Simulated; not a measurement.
Consider the formal exchange of groups at the Se–Si bond: `C[SiH2][Se][SiH3]` + GeH₄ → `[SiH3][Se][GeH3]` + `C[SiH3]`.

Computed with an electronic-structure code on PBE0-D4/def2-TZVP structures; ΔE is electronic, products minus reactants. CBS: MP2 limit from def2 TZ/QZ plus the TZ coupled-cluster correction, frozen cores. This one scheme is used for every species. Functionals use def2-TZVPP. HSE06 is defined as in plane-wave codes. For Ge, Se outer-core shells are correlated without core-valence functions, which leaves a few kJ/mol of doubt a bond. Scalar relativity is left out up to krypton. One conformer a species, not always the lowest.

`C[SiH2][Se][SiH3]`:

Cartesian coordinates in Å:
```
C 0.748 1.641 -0.524
Si 0.409 -0.028 -1.283
Se 0.892 -1.748 0.145
Si -0.900 -1.403 1.501
H 0.131 1.800 0.363
H 1.797 1.724 -0.231
H 0.524 2.434 -1.243
H 1.276 -0.262 -2.466
H -1.018 -0.132 -1.689
H -0.844 -0.065 2.147
H -0.848 -2.455 2.545
H -2.168 -1.505 0.735
```

GeH₄:

Z-matrix (Å, degrees):
```
Ge
H 1 1.534
H 1 1.534 2 109.5
H 1 1.534 2 109.5 3 -120.0
H 1 1.534 2 109.5 3 120.0
```

`[SiH3][Se][GeH3]`:

Z-matrix (Å, degrees):
```
Si
Se 1 2.273
H 1 1.483 2 106.5
H 1 1.486 2 110.9 3 119.6
H 1 1.486 2 111.0 3 -119.6
Ge 2 2.358 1 94.9 3 -180.0
H 6 1.536 2 109.7 1 59.9
H 6 1.533 2 105.9 1 179.5
H 6 1.536 2 109.8 1 -60.9
```

`C[SiH3]`:

Z-matrix (Å, degrees):
```
C
Si 1 1.871
H 1 1.092 2 110.8
H 1 1.092 2 110.8 3 -120.0
H 1 1.092 2 110.8 3 120.0
H 2 1.488 1 110.7 3 -179.9
H 2 1.488 1 110.7 3 -59.9
H 2 1.488 1 110.7 3 60.1
```

```json
{"level": "revPBE-D4", "ΔE (kJ/mol)": "12.3", "difference from CCSD(T)/CBS": "1.8"}
{"level": "BLYP-D4", "ΔE (kJ/mol)": "8.1", "difference from CCSD(T)/CBS": "-2.4"}
{"level": "B97M-V", "ΔE (kJ/mol)": "14.0", "difference from CCSD(T)/CBS": "3.5"}
{"level": "HSE06-D4", "ΔE (kJ/mol)": "10.9", "difference from CCSD(T)/CBS": "0.4"}
{"level": "CAM-B3LYP-D4", "ΔE (kJ/mol)": "9.4", "difference from CCSD(T)/CBS": "-1.1"}
{"level": "ωB97X-V", "ΔE (kJ/mol)": "9.4", "difference from CCSD(T)/CBS": "-1.1"}
{"level": "ωB97M-V", "ΔE (kJ/mol)": "10.2", "difference from CCSD(T)/CBS": "-0.3"}
{"level": "revPBE", "ΔE (kJ/mol)": "5.9", "difference from CCSD(T)/CBS": "-4.6"}
{"level": "MP2/CBS(def2)", "ΔE (kJ/mol)": "11.8", "difference from CCSD(T)/CBS": "1.3"}
{"level": "CCSD/CBS(def2)", "ΔE (kJ/mol)": "9.4", "difference from CCSD(T)/CBS": "-1.1"}
{"level": "CCSD(T)/CBS", "ΔE (kJ/mol)": "10.5", "difference from CCSD(T)/CBS": "0"}
```

Largest T1 diagnostic among the species: 0.012.

At CCSD(T), def2-SVP lies −4.4 kJ/mol from the extrapolated value and def2-TZVPP −2.6 kJ/mol. In def2-TZVPP, CCSD(T) changes the Hartree–Fock value by +8.1 kJ/mol (the triples alone add +1.2 kJ/mol) and MP2 changes it by +9.3 kJ/mol.

CCSD(T)/CBS has its own doubt, a few kJ/mol and more with outer-core shells, so smaller differences from it don't rank the levels.

Wall times of runs on species here (5 to 12 atoms): revPBE-D4/def2-TZVPP single point (4 runs), 0.65 to 3 s each; PBE-D4/def2-TZVPP single point (4 runs), 0.75 to 3.5 s each; B3LYP-D4/def2-TZVPP single point (4 runs), 0.9 to 8 s each; B97M-V/def2-TZVPP single point (4 runs), 2.3 to 14 s each; PBE0-D4/def2-TZVP relaxation (4 runs), 2.5 to 29 s each; PBE0-D4/def2-TZVP vibrational analysis (4 runs), 17 s to 4.2 min each. They ran on 2 to 4 threads of Arm Neoverse V2 or Intel Xeon Platinum 8581C (where recorded). Some hosts were shared with other jobs. The program was a development build.
